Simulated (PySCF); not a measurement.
PySCF input file for In(F)2(Cl)(SH2) (ClF2H2InS), SMILES S.[F][In]([F])[Cl] (of its parts, which are bonded in the computed structure), neutral, multiplicity 1, TDA-PBE0/def2-SVPD. Geometry optimised at PBE-D3(BJ)/def2-SVP. The def2 effective core potentials stand for the cores of In; spin–orbit coupling is left out.

```python
import numpy as np
from pyscf import gto, scf, dft, tdscf

mol = gto.M(
    atom='''
    In    0.27563983   -0.20852116    0.00000000
    F     1.11416517    0.56386720    1.63289906
    F     1.11416515    0.56386718   -1.63289908
    Cl   -0.84218801   -2.26289981    0.00000000
    S    -1.17288453    2.12017790    0.00000000
    H    -0.23898783    2.30718879   -0.98898075
    H    -0.23898783    2.30718880    0.98898073
    ''',
    basis='def2-SVPD',
    ecp={'In': 'def2-svp'},
    charge=0,
    spin=0,
    symmetry=True,
    max_memory=1600,
    verbose=4,
)
mf = dft.RKS(mol, xc='pbe0').density_fit(auxbasis='def2-universal-jkfit')
mf.grids.level = 3
mf.conv_tol = 1e-9
mf.max_cycle = 100
mf.kernel()
mf.grids = dft.Grids(mol).set(level=1).build(with_non0tab=True)  # coarser grid for the response kernel
td = tdscf.TDA(mf)
td.singlet = True
td.nstates = 10
td.conv_tol = 1e-4
td.positive_eig_threshold = 1e-6
td.kernel(x0=td.get_init_guess(mf, 15))
td.analyze()
tt = tdscf.TDA(mf)
tt.singlet = False
tt.nstates = 4
tt.conv_tol = 1e-4
tt.positive_eig_threshold = 1e-6
tt.kernel(x0=tt.get_init_guess(mf, 9))
tt.analyze(verbose=3)
```

Log of the run:

```
PySCF version 2.14.0

[INPUT] verbose = 4
[INPUT] num. atoms = 7
[INPUT] num. electrons = 74
[INPUT] charge = 0
[INPUT] spin (= nelec alpha-beta = 2S) = 0
[INPUT] symmetry True subgroup None
[INPUT] Mole.unit = angstrom
[INPUT] Symbol           X                Y                Z      unit          X                Y                Z       unit  Magmom
[INPUT]  1 In     0.275639830000  -0.208521160000   0.000000000000 AA    0.520883787722  -0.394047883577   0.000000000000 Bohr   0.0
[INPUT]  2 F      1.114165170000   0.563867200000   1.632899060000 AA    2.105467028829   1.065554578625   3.085732012460 Bohr   0.0
[INPUT]  3 F      1.114165150000   0.563867180000  -1.632899080000 AA    2.105466991035   1.065554540831  -3.085732050254 Bohr   0.0
[INPUT]  4 Cl    -0.842188010000  -2.262899810000   0.000000000000 AA   -1.591504684292  -4.276260888230   0.000000000000 Bohr   0.0
[INPUT]  5 S     -1.172884530000   2.120177900000   0.000000000000 AA   -2.216430537439   4.006555566355   0.000000000000 Bohr   0.0
[INPUT]  6 H     -0.238987830000   2.307188790000  -0.988980750000 AA   -0.451621545804   4.359954930767  -1.868902759967 Bohr   0.0
[INPUT]  7 H     -0.238987830000   2.307188800000   0.988980730000 AA   -0.451621545804   4.359954949664   1.868902722172 Bohr   0.0

nuclear repulsion = 413.32809302159
point group symmetry = Cs
symmetry origin: [ 4.44641438e-09 -3.70534530e-09 -3.70534534e-09]
symmetry axis x: [1.00000000e+00 2.25686358e-09 9.52991990e-09]
symmetry axis y: [ 2.25686359e-09 -1.00000000e+00 -1.22464767e-09]
symmetry axis z: [-9.52991990e-09 -1.22464764e-09  1.00000000e+00]
num. orbitals of irrep A' = 91
num. orbitals of irrep A" = 57
number of shells = 60
number of NR pGTOs = 243
number of NR cGTOs = 148
basis = def2-SVPD
ecp = {'In': 'def2-svp'}


[settings echo left out]
init E= -1227.05959259596
HOMO (A') = -0.653119851113272  LUMO (A') = -0.584985318713427  gap/eV = 1.85404
cycle= 1 E= -1247.17831840341  delta_E= -20.1  |g|= 2.27  |ddm|=   14
HOMO (A") = -0.0383451281049599  LUMO (A') = -0.0378112045001847  gap/eV = 0.01453

WARN: A' LUMO -0.0378112045001847 < system HOMO -0.0383451281049599


WARN: A" HOMO -0.0383451281049599 > system LUMO -0.0378112045001847

cycle= 2 E= -1223.13621341952  delta_E=   24  |g|= 10.1  |ddm|= 12.8
HOMO (A") = -0.323753136330354  LUMO (A') = -0.0748493144967513  gap/eV = 6.77302
cycle= 3 E= -1248.4672220482  delta_E= -25.3  |g|= 0.829  |ddm|= 10.4
HOMO (A") = -0.298311694568255  LUMO (A') = -0.0907803394690202  gap/eV = 5.64722
cycle= 4 E= -1248.62839195523  delta_E= -0.161  |g|= 0.304  |ddm|= 1.37
HOMO (A') = -0.349179077804529  LUMO (A') = -0.100063184845946  gap/eV = 6.77879
cycle= 5 E= -1248.64763201424  delta_E= -0.0192  |g|= 0.135  |ddm|= 0.473
HOMO (A') = -0.348869163950266  LUMO (A') = -0.104672044626469  gap/eV = 6.64494
cycle= 6 E= -1248.65127346138  delta_E= -0.00364  |g|= 0.0476  |ddm|= 0.162
HOMO (A') = -0.346176771368236  LUMO (A') = -0.104465930556718  gap/eV = 6.57729
cycle= 7 E= -1248.65172558748  delta_E= -0.000452  |g|= 0.0139  |ddm|= 0.0572
HOMO (A') = -0.347512452781109  LUMO (A') = -0.104278950181926  gap/eV = 6.61872
cycle= 8 E= -1248.6517652503  delta_E= -3.97e-05  |g|= 0.00363  |ddm|= 0.018
HOMO (A') = -0.347232341635134  LUMO (A') = -0.103881314026884  gap/eV = 6.62192
cycle= 9 E= -1248.65176965839  delta_E= -4.41e-06  |g|= 0.000469  |ddm|= 0.00659
HOMO (A') = -0.347185645896034  LUMO (A') = -0.103835590451632  gap/eV = 6.62189
cycle= 10 E= -1248.65176971407  delta_E= -5.57e-08  |g|= 0.000179  |ddm|= 0.000856
HOMO (A') = -0.347197626157466  LUMO (A') = -0.103848858229333  gap/eV = 6.62186
cycle= 11 E= -1248.65176972519  delta_E= -1.11e-08  |g|= 2.6e-05  |ddm|= 0.000298
HOMO (A') = -0.347196549773715  LUMO (A') = -0.10384801805368  gap/eV = 6.62185
cycle= 12 E= -1248.65176972539  delta_E= -1.97e-10  |g|= 5.96e-06  |ddm|= 3.81e-05
HOMO (A') = -0.347197219930423  LUMO (A') = -0.103848780219725  gap/eV = 6.62185
Extra cycle  E= -1248.65176972539  delta_E= -1.82e-12  |g|= 6.64e-06  |ddm|= 1.4e-05
converged SCF energy = -1248.65176972539
tot grids = 36264
Overwritten attributes  positive_eig_threshold  of <class 'pyscf.tdscf.rks.TDA'>


******** <class 'pyscf.tdscf.rks.TDA'> for <class 'pyscf.df.df_jk.DFSymAdaptedRKS'> ********
nstates = 10 singlet
deg_eia_thresh = 1.000e-03
wfnsym = None
conv_tol = 0.0001
eigh lindep = 1e-12
eigh level_shift = 0
eigh max_cycle = 100


Excitation energies (eV)
[5.23861113 5.27403959 5.94037943 6.23694752 6.26610064 6.32468984
 6.9501326  7.08682219 7.31250319 7.56428771]

** Singlet excitation energies and oscillator strengths **
Excited State   1:   A"      5.23861 eV    236.67 nm  f=0.0169
      36 -> 38       -0.70204
Excited State   2:   A'      5.27404 eV    235.08 nm  f=0.0328
      35 -> 38       -0.33016
      37 -> 38       -0.62142
Excited State   3:   A'      5.94038 eV    208.71 nm  f=0.1803
      31 -> 38       -0.19490
      35 -> 38        0.59079
      37 -> 38       -0.30644
Excited State   4:   A"      6.23695 eV    198.79 nm  f=0.0158
      29 -> 38       -0.12850
      33 -> 38        0.68466
Excited State   5:   A"      6.26610 eV    197.86 nm  f=0.0000
      32 -> 38        0.69756
Excited State   6:   A'      6.32469 eV    196.03 nm  f=0.0615
      30 -> 38       -0.31460
      34 -> 38        0.61777
Excited State   7:   A'      6.95013 eV    178.39 nm  f=0.0394
      30 -> 38       -0.12308
      31 -> 38       -0.65384
      35 -> 38       -0.15679
      37 -> 40        0.10213
Excited State   8:   A"      7.08682 eV    174.95 nm  f=0.0000
      35 -> 39       -0.44707
      37 -> 39        0.53262
Excited State   9:   A'      7.31250 eV    169.55 nm  f=0.0857
      30 -> 38        0.52953
      34 -> 38        0.22229
      35 -> 40        0.17311
      35 -> 41       -0.11753
      37 -> 40        0.25261
      37 -> 41       -0.17927
Excited State  10:   A"      7.56429 eV    163.91 nm  f=0.0007
      36 -> 40        0.61706
      36 -> 41       -0.33702

** Transition electric dipole moments (AU) **
state          X           Y           Z        Dip. S.      Osc.
  1        -0.0000      0.0000     -0.3632      0.1319      0.0169
  2        -0.3441      0.3682     -0.0000      0.2540      0.0328
  3        -0.4177      1.0316     -0.0000      1.2386      0.1803
  4        -0.0000     -0.0000     -0.3216      0.1034      0.0158
  5         0.0000     -0.0000      0.0120      0.0001      0.0000
  6        -0.4168     -0.4723      0.0000      0.3968      0.0615
  7        -0.0549     -0.4778     -0.0000      0.2313      0.0394
  8        -0.0000      0.0000     -0.0019      0.0000      0.0000
  9        -0.3925     -0.5694      0.0000      0.4783      0.0857
 10        -0.0000     -0.0000      0.0617      0.0038      0.0007

WARN: ECP detected. Skipping calculation of transition velocity and magnetic dipole moments, which have not yet been implemented.



******** <class 'pyscf.tdscf.rks.TDA'> for <class 'pyscf.df.df_jk.DFSymAdaptedRKS'> ********
nstates = 4 triplet
deg_eia_thresh = 1.000e-03
wfnsym = None
conv_tol = 0.0001
eigh lindep = 1e-12
eigh level_shift = 0
eigh max_cycle = 100


Excitation energies (eV)
[4.79675435 4.81347909 5.19339511 5.58309756]

** Triplet excitation energies and oscillator strengths **
Excited State   1:   A"      4.79675 eV    258.48 nm  f=0.0000
Excited State   2:   A'      4.81348 eV    257.58 nm  f=0.0000
Excited State   3:   A'      5.19340 eV    238.73 nm  f=0.0000
Excited State   4:   A'      5.58310 eV    222.07 nm  f=0.0000
```

The calculation finished and met its thresholds.
